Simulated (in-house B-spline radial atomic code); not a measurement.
Atomic self-consistent-field run: U. Method: Dirac-Kohn-Sham B3LYP, spherical fractional occupations, Fermi nucleus of rms radius 5.8571 fm. Calculated with a B-spline radial code for spherical atoms.

Command:
```bash
python run_scf.py task.json out
```
Settings (nuclear radius in fm, mass in u):
```
Z                92
configuration    [Rn] 5f3 6d1 7s2
hamiltonian      dirac
method           b3lyp
spin_polarised   False
nucleus          fermi
rms_radius       5.8571
atomic_mass      238.05079
speed_of_light   137.035999084
```

Output (hartree, bohr):
```
 radial grid: 76 intervals, B-splines of order 8, outer radius 50 bohr

 iter        energy (Eh)    residual
    1      -28057.820002    1.54e+00
    2      -28061.026881    2.57e-01
    3      -28063.626813    6.20e-02
    4      -28063.839080    2.19e-02
    5      -28063.855320    1.24e-02
    6      -28063.863033    4.10e-03
    7      -28063.863538    2.49e-03
    8      -28063.863963    4.27e-04
    9      -28063.863978    3.62e-05
   10      -28063.863978    2.84e-06
   11      -28063.863978    2.57e-07

 total energy                    -28063.86398
 kinetic                           34309.1297
 electron-nucleus                 -72365.0230
 Hartree                           10469.3556
 exact exchange                      -92.9570
 exchange-correlation               -384.3693

 first-order corrections (not in the total)
   Gaunt                            42.0628
   retardation                      -4.4368
   frequency dependence             -0.9952
   self-energy                      33.9163
   Uehling                          -8.4522
   Wichmann-Kroll                    0.4501
   recoil                            0.0368

 orbital      occ     eigenvalue          <r>       <r^2>       <1/r>       r_max    small
 1s1/2      2.000     -4255.7750    0.0136613  0.00026214     122.411    0.008131  1.27e-01
 2s1/2      2.000      -796.3097    0.0565508  0.00386026     30.9601     0.04857  3.00e-02
 2p1/2      2.000      -768.3803    0.0457782  0.00265819     30.9359     0.03465  3.02e-02
 2p3/2      4.000      -627.7020    0.0559972   0.0038224     22.7858     0.04358  2.55e-02
 3s1/2      2.000      -201.6578       0.1472   0.0249581     11.2713       0.137  1.03e-02
 3p1/2      2.000      -188.8067     0.138249   0.0224116     11.1846      0.1268  1.03e-02
 3p3/2      4.000      -156.3288     0.156626   0.0285289     9.03231      0.1445  8.90e-03
 3d3/2      4.000      -135.7244     0.135094   0.0214197     8.93211      0.1112  8.78e-03
 3d5/2      6.000      -129.1422     0.140523   0.0230479     8.49717      0.1159  8.44e-03
 4s1/2      2.000       -51.7268     0.320094    0.115802     4.82911      0.3051  3.73e-03
 4p1/2      2.000       -45.8986     0.318351    0.115473     4.72173       0.301  3.63e-03
 4p3/2      4.000       -37.4082     0.354593    0.142841      3.9859      0.3352  3.11e-03
 4d3/2      4.000       -28.0440     0.351443    0.142355     3.80475      0.3231  2.90e-03
 4d5/2      6.000       -26.4796     0.362357    0.151095     3.65215       0.333  2.78e-03
 5s1/2      2.000       -11.6185     0.668674    0.499833     2.13703      0.6347  1.19e-03
 5p1/2      2.000        -9.3325     0.695623     0.54336      2.0266       0.653  1.10e-03
 5p3/2      4.000        -7.3231     0.773936    0.672184     1.75549      0.7243  9.21e-04
 4f5/2      6.000       -14.1653     0.351918    0.145093     3.38251      0.2835  2.43e-03
 4f7/2      8.000       -13.7588      0.35732    0.149432     3.32521      0.2878  2.38e-03
 5d3/2      4.000        -3.9371     0.868052    0.855873     1.53252      0.7836  7.30e-04
 5d5/2      6.000        -3.6373     0.896123    0.912092     1.47532      0.8074  6.90e-04
 6s1/2      2.000        -1.8491      1.47671     2.43641    0.901574       1.353  2.90e-04
 6p1/2      2.000        -1.1696      1.64937     3.05974    0.799173       1.475  2.32e-04
 6p3/2      4.000        -0.8337      1.88899     4.02272    0.683465       1.668  1.77e-04
 5f5/2      1.286        -0.1040      1.50689     2.91061    0.907385       1.058  2.86e-04
 5f7/2      1.714        -0.0749      1.57152       3.218    0.877351        1.08  2.70e-04
 6d3/2      0.400        -0.0782      3.25613     12.8699    0.403383       2.371  6.03e-05
 6d5/2      0.600        -0.0626      3.50308     15.0016    0.375546       2.506  5.20e-05
 7s1/2      2.000        -0.1746      4.07009     18.7498    0.308755       3.475  3.61e-05
```

Time taken, with all properties: 4.8 s on 1 thread of Intel(R) Xeon(R) 6975P-C, on a shared host.

For the Dirac Hamiltonian the kinetic term is c α·p + (β - 1)c².

Caution: exact exchange at fractional occupations of open shells leaves self-interaction of up to several eV.
